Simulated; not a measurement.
Polarisabilities and homonuclear dispersion coefficients (atomic units). Code: a radial shooting solver on a logarithmic mesh with Libxc functionals. Model: scalar-relativistic Kohn-Sham, LB94 model potential, spin-polarised, spherical densities, finite nucleus; open shells are filled with parallel spins first (spin-orbit coupling, left out, can overturn this in heavy ions); Fermi nuclear charge, rms radius of each element as measured or else 0.836 A^(1/3) + 0.57 fm. Response by self-consistent Sternheimer equations with the Hartree and adiabatic LDA kernel, the relativistic mass of each level held fixed and spin-orbit coupling left out. For heavy and open-shell atoms this level of theory can miss by tens of per cent. "Uncoupled" leaves out the induced potential. Quadrupole and octupole values are given only where no p, d or f shell is open.

species      configuration  alpha1 (bohr^3)  alpha1, uncoupled  alpha2 (bohr^5)  alpha3 (bohr^7)     C6     C8  recommended alpha1
Te3+     [Kr] 4d10 5s2 5p1            9.531              16.75                -                -  49.36      -                   -
Bk            [Rn] 5f9 7s2            91.98              167.5                -                -   1217      -          125 +/- 25
Cl            [Ne] 3s2 3p5            14.94              22.74                -                -  94.37      -        14.6 +/- 0.1
Cr+               [Ar] 3d5            10.28              12.74                -                -  37.98      -                   -
Mg                [Ne] 3s2            60.26              101.4            652.3            11020  482.1  30340        71.2 +/- 0.4
Te       [Kr] 4d10 5s2 5p4            36.63              57.94                -                -  390.2      -            38 +/- 4
Pb+               [Hg] 6p1            22.56              37.47                -                -  186.0      -                   -
Hs2+     [Rn] 5f14 6d5 7s1            17.11              29.57                -                -  148.8      -                   -

Recommended values: Schwerdtfeger and Nagle, table of static dipole polarisabilities (2023 update), measured or computed.

Time and hardware: 8 timed runs behind this took 0.72 to 4.3 s of wall time each (median 2.4 s), on one thread (processor not recorded).
